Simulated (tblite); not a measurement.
Compound: C₄H₈O₃SSi.
SMILES with atom numbers: `[CH3:1][C:2](=[O:3])[O:4][C@@H:5]1[CH2:6][O:7][SiH2:8][S:9]1` (hydrogens: H10, H11, H12 on C1; H13 on C5; H14, H15 on C6; H16, H17 on Si8)

Computed with GFN2-xTB (tblite), gas phase: L-BFGS steps from a force-field or distance-geometry start until the largest atomic force falls under 0.01 eV/Å.

Step 7: E = -813.6697 eV
```
atom  x, y, z in Å  |  force x, y, z in eV/Å
C1      2.8059    0.4318   -0.1519    0.261   0.044  -0.095
C2      1.8436   -0.5085    0.5369   -0.012   0.278  -0.295
O3      2.1466   -1.5115    1.1175   -0.254   0.098   0.001
O4      0.5868   -0.0519    0.3569   -0.031  -0.012  -0.064
C5     -0.5427   -0.6865    0.9125   -0.036  -0.276  -0.052
C6     -1.5681   -1.0087   -0.1792    0.000  -0.092  -0.111
O7     -1.7391    0.1821   -0.8935   -0.207   0.087   0.201
Si8    -2.1727    1.3878    0.1304    0.035   0.012  -0.229
S9     -1.3944    0.5444    1.9619    0.071  -0.076  -0.131
H10     3.1123    0.0256   -1.1104   -0.130  -0.276  -0.138
H11     3.7140    0.5196    0.4281    0.135  -0.032   0.295
H12     2.4122    1.4239   -0.3465   -0.326  -0.081   0.195
H13    -0.2392   -1.5643    1.4786   -0.035  -0.075   0.249
H14    -2.5185   -1.3227    0.2871    0.262   0.086   0.089
H15    -1.3084   -1.8132   -0.8699    0.506   0.141  -0.054
H16    -3.6101    1.3130    0.0688   -0.376   0.191   0.285
H17    -1.5351    2.6512   -0.1394    0.138  -0.019  -0.145
```

Step 8: E = -813.7161 eV
```
atom  x, y, z in Å  |  force x, y, z in eV/Å
C1      2.8129    0.4310   -0.1494    0.067  -0.078  -0.064
C2      1.8361   -0.5123    0.5370    0.262   0.196  -0.206
O3      2.1287   -1.5196    1.1224   -0.304   0.337  -0.157
O4      0.5861   -0.0450    0.3517   -0.057  -0.093  -0.095
C5     -0.5463   -0.6804    0.9062    0.049  -0.292   0.043
C6     -1.5713   -1.0145   -0.1828    0.188  -0.017  -0.161
O7     -1.7704    0.1765   -0.8904   -0.225   0.179   0.361
Si8    -2.1723    1.3959    0.1412   -0.095   0.059  -0.523
S9     -1.3778    0.5621    1.9553    0.043  -0.153  -0.004
H10     3.1026    0.0136   -1.1161   -0.114  -0.112   0.095
H11     3.7243    0.5241    0.4370   -0.090  -0.055   0.100
H12     2.3890    1.4184   -0.3370   -0.121  -0.229   0.185
H13    -0.2354   -1.5500    1.4873   -0.080  -0.022   0.152
H14    -2.5076   -1.3667    0.2818    0.233   0.132   0.065
H15    -1.2735   -1.7921   -0.8896    0.419   0.095   0.007
H16    -3.6184    1.3167    0.0890   -0.192   0.248   0.305
H17    -1.5136    2.6545   -0.1554    0.014  -0.196  -0.100
```

Step 9: E = -813.7585 eV
```
atom  x, y, z in Å  |  force x, y, z in eV/Å
C1      2.8213    0.4300   -0.1490   -0.139  -0.166  -0.001
C2      1.8318   -0.5108    0.5322    0.332   0.063  -0.060
O3      2.1075   -1.5211    1.1243   -0.236   0.421  -0.233
O4      0.5842   -0.0403    0.3449   -0.061  -0.117  -0.148
C5     -0.5485   -0.6804    0.9008    0.140  -0.171   0.115
C6     -1.5705   -1.0200   -0.1885    0.307   0.036  -0.126
O7     -1.8010    0.1729   -0.8829   -0.188   0.151   0.346
Si8    -2.1758    1.4050    0.1429   -0.193   0.074  -0.541
S9     -1.3625    0.5741    1.9480   -0.022  -0.167   0.037
H10     3.0919   -0.0006   -1.1211   -0.056   0.050   0.261
H11     3.7328    0.5266    0.4483   -0.275  -0.074  -0.099
H12     2.3651    1.4094   -0.3246    0.087  -0.292   0.132
H13    -0.2335   -1.5396    1.4992   -0.100   0.005   0.043
H14    -2.4928   -1.4019    0.2790    0.217   0.118   0.000
H15    -1.2332   -1.7715   -0.9071    0.292   0.071   0.049
H16    -3.6303    1.3257    0.1135   -0.025   0.294   0.301
H17    -1.4935    2.6546   -0.1720   -0.077  -0.296  -0.073
```

Step 10: E = -813.7989 eV
```
atom  x, y, z in Å  |  force x, y, z in eV/Å
C1      2.8273    0.4271   -0.1486   -0.275  -0.193   0.068
C2      1.8303   -0.5059    0.5249    0.192  -0.075   0.083
O3      2.0839   -1.5173    1.1236   -0.066   0.314  -0.193
O4      0.5819   -0.0379    0.3350   -0.049  -0.079  -0.194
C5     -0.5481   -0.6826    0.8970    0.189   0.026   0.128
C6     -1.5642   -1.0249   -0.1952    0.322   0.063  -0.029
O7     -1.8332    0.1709   -0.8710   -0.099   0.002   0.184
Si8    -2.1835    1.4152    0.1364   -0.226   0.050  -0.302
S9     -1.3485    0.5823    1.9404   -0.121  -0.118   0.003
H10     3.0807   -0.0143   -1.1221    0.024   0.162   0.310
H11     3.7365    0.5275    0.4583   -0.370  -0.090  -0.238
H12     2.3431    1.3955   -0.3098    0.235  -0.230   0.043
H13    -0.2335   -1.5308    1.5124   -0.086   0.004  -0.055
H14    -2.4735   -1.4332    0.2763    0.226   0.076  -0.087
H15    -1.1877   -1.7500   -0.9233    0.150   0.070   0.077
H16    -3.6434    1.3407    0.1436    0.083   0.328   0.273
H17    -1.4752    2.6498   -0.1898   -0.129  -0.309  -0.070
```

**Question.** Estimate the geometry and energy of step 11. (The exact step hangs on the optimiser's Hessian estimate; all steps are aligned on step 10, rigid shifts and turns removed.)

**Answer.** E = -813.8313 eV, largest force 0.426 eV/Å
```
atom  x, y, z in Å  |  force x, y, z in eV/Å
C1      2.8270    0.4216   -0.1468   -0.267  -0.140   0.092
C2      1.8303   -0.5011    0.5193   -0.054  -0.143   0.141
O3      2.0651   -1.5118    1.1214    0.107   0.070  -0.048
O4      0.5800   -0.0373    0.3235   -0.024  -0.018  -0.186
C5     -0.5446   -0.6827    0.8957    0.155   0.181   0.067
C6     -1.5538   -1.0277   -0.2004    0.238   0.062   0.068
O7     -1.8610    0.1688   -0.8586   -0.006  -0.161  -0.016
Si8    -2.1932    1.4239    0.1270   -0.192  -0.011   0.011
S9     -1.3398    0.5872    1.9339   -0.200  -0.042  -0.044
H10     3.0723   -0.0222   -1.1175    0.090   0.168   0.216
H11     3.7328    0.5265    0.4617   -0.321  -0.101  -0.236
H12     2.3299    1.3803   -0.2973    0.252  -0.059  -0.044
H13    -0.2348   -1.5239    1.5221   -0.045  -0.012  -0.104
H14    -2.4533   -1.4575    0.2719    0.240   0.031  -0.145
H15    -1.1485   -1.7312   -0.9352    0.057   0.077   0.083
H16    -3.6526    1.3589    0.1728    0.099   0.342   0.234
H17    -1.4627    2.6404   -0.2057   -0.128  -0.242  -0.090
```

The energy changes by -0.0324 eV. The first-order estimate −F·Δx gives -0.0449 eV and the mean of the old and new forces, exact on a quadratic surface, -0.0324 eV. The step makes an angle of 66° with the force vector and moves no atom by more than 0.045 Å.

What follows is the cost of the whole relaxation. Hardware: an Arm Neoverse N1 with one thread, no GPU (shared host). Cost: 1.5 s.
